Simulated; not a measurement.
Reaction (formal hydrolysis of the Si–Zn bond): `O[SiH2][SiH2][ZnH]` + H₂O → `O[SiH2][SiH2]O` + `[ZnH2]`

Computed with an electronic-structure code on PBE0-D4/def2-TZVP structures; ΔE is electronic, products minus reactants. CCSD(T)/CBS adds triple-zeta CCSD(T) − MP2 to the extrapolated MP2 energy (def2 sets, frozen cores). This one scheme is used for every species. Functionals use def2-TZVPP. Scalar relativity is left out up to krypton. One conformer a species, not always the lowest.

`O[SiH2][SiH2][ZnH]`:

Cartesian coordinates in Å:
```
O -0.454 -1.606 1.522
Si 0.629 -1.258 0.317
Si 0.620 1.006 -0.294
Zn -1.520 1.837 -0.905
H -1.386 -1.536 1.315
H 1.947 -1.674 0.859
H 0.340 -2.071 -0.903
H 1.191 1.808 0.830
H 1.569 1.139 -1.443
H -2.934 2.355 -1.299
```

H₂O:

Cartesian coordinates in Å:
```
O -0.036 0.384 -0.053
H 0.619 -0.200 -0.441
H -0.583 -0.184 0.494
```

`O[SiH2][SiH2]O`:

Cartesian coordinates in Å:
```
O 0.572 -0.579 1.539
Si -0.594 -0.886 0.389
Si -0.070 0.830 -1.136
O 1.290 1.532 -0.515
H 0.620 -1.147 2.310
H -1.961 -0.801 0.982
H -0.448 -2.267 -0.155
H -1.170 1.827 -1.251
H 0.205 0.311 -2.503
H 1.555 1.180 0.340
```

`[ZnH2]`:

Z-matrix (Å, degrees):
```
Zn
H 1 1.544
H 1 1.544 2 180.0
```

```json
{"level": "LC-ωPBE", "ΔE (kJ/mol)": "-47.5"}
{"level": "SCS-MP2/def2-QZVPP", "ΔE (kJ/mol)": "-53.6"}
```

**Question.** What does CCSD(T)/CBS give? (Estimate.)

**Answer.** The calculation gave: -41.7 kJ/mol. The listed levels differ from it by -5.8, -11.9 kJ/mol.

Largest T1 diagnostic among the species: 0.016.

From BLYP to BHLYP (50 % exact exchange), in def2-TZVPP and without D4, ΔE moves by −11.9 kJ/mol. At CCSD(T), def2-SVP lies +5.4 kJ/mol from the extrapolated value and def2-TZVPP −5.1 kJ/mol.

Wall times of runs on species here (3 to 10 atoms): CCSD(T)/def2-QZVPP single point, 1.4 s on 2 threads; LC-wPBE/def2-TZVPP single point (2 runs), 1.6 to 3.3 s each on 2 to 4 threads; MP2/def2-QZVPP single point, 29 s on 2 threads; PBE0-D4/def2-TZVP vibrational analysis (4 runs), 0.8 s to 3 min each on 2 to 4 threads. The processor was Arm Neoverse V1 (where recorded). Some hosts were shared, and the program was a development build.
